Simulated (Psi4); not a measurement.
Two rigid molecules brought together: C4H12Si ··· H2O (SMILES C[Si](C)(C)C and O), singlet. Monomers: optimised at B3LYP-D3(BJ) (def2-SVP and def2-TZVP), held rigid. Orientation: a higher rigid-body minimum at GFN2-xTB. R is the distance of the centres of mass, along which the second monomer moves.

Geometry at R = 3.98 Å (first 17 atoms: monomer A):
```
20

C     -0.3926    -1.2005    -1.4051
Si     0.0000     0.0000     0.0000
C      0.0012     1.7685    -0.6647
C     -1.3089    -0.1636     1.3525
C      1.7004    -0.4044     0.7173
H     -1.3821    -0.9901    -1.8439
H     -0.3991    -2.2436    -1.0476
H      0.3549    -1.1270    -2.2123
H      0.2314     2.4939     0.1332
H     -0.9815     2.0357    -1.0876
H      0.7542     1.8945    -1.4602
H     -2.3139     0.0721     0.9648
H     -1.3374    -1.1889     1.7572
H     -1.1032     0.5224     2.1909
H      1.7310    -1.4328     1.1140
H      2.4875    -0.3173    -0.0501
H      1.9582     0.2811     1.5416
O      2.9452    -0.0250    -2.7580
H      2.9502    -0.9625    -2.5389
H      2.1719     0.3351    -2.3119
```

Levels of theory: PBE/def2-TZVP, counterpoise-corrected (Psi4); PBE-D3(BJ)/def2-TZVP, counterpoise-corrected (Psi4); B3LYP-D3(BJ)/def2-TZVP, counterpoise-corrected (Psi4); SAPT0/jun-cc-pVDZ, frozen core (Psi4).

Interaction energies in kJ/mol; the last columns give the difference from SAPT0:

```csv
R / Å,PBE/def2-TZVP,PBE-D3(BJ)/def2-TZVP,B3LYP-D3(BJ)/def2-TZVP,SAPT0/jun-cc-pVDZ,PBE/def2-TZVP − SAPT0/jun-cc-pVDZ,PBE-D3(BJ)/def2-TZVP − SAPT0/jun-cc-pVDZ,B3LYP-D3(BJ)/def2-TZVP − SAPT0/jun-cc-pVDZ
3.62,7.31,-0.04,2.19,10.36,-3.05,-10.40,-8.17
3.78,3.47,-3.15,-1.29,5.91,-2.44,-9.06,-7.20
3.98,0.80,-4.93,-3.29,2.70,-1.90,-7.63,-5.99
4.16,-0.37,-5.35,-3.77,1.19,-1.56,-6.54,-4.96
4.41,-0.97,-4.99,-3.45,0.26,-1.23,-5.25,-3.71
4.68,-0.98,-4.10,-2.65,0.00,-0.98,-4.10,-2.65
4.97,-0.72,-3.05,-1.78,0.03,-0.75,-3.08,-1.81
5.46,-0.21,-1.60,-0.77,0.18,-0.39,-1.77,-0.94
6.20,0.21,-0.42,-0.14,0.25,-0.04,-0.66,-0.38
7.19,0.24,0.00,0.04,0.19,0.05,-0.19,-0.15
8.50,0.13,0.05,0.05,0.11,0.02,-0.06,-0.06
```

PBE/def2-TZVP is furthest from SAPT0/jun-cc-pVDZ at 3.62 (-3.05 kJ/mol, below); its mean absolute difference over the points is 1.13 kJ/mol.

PBE-D3(BJ)/def2-TZVP is furthest from SAPT0/jun-cc-pVDZ at 3.62 (-10.40 kJ/mol, below); its mean absolute difference over the points is 4.43 kJ/mol.

B3LYP-D3(BJ)/def2-TZVP is furthest from SAPT0/jun-cc-pVDZ at 3.62 (-8.17 kJ/mol, below); its mean absolute difference over the points is 3.28 kJ/mol.
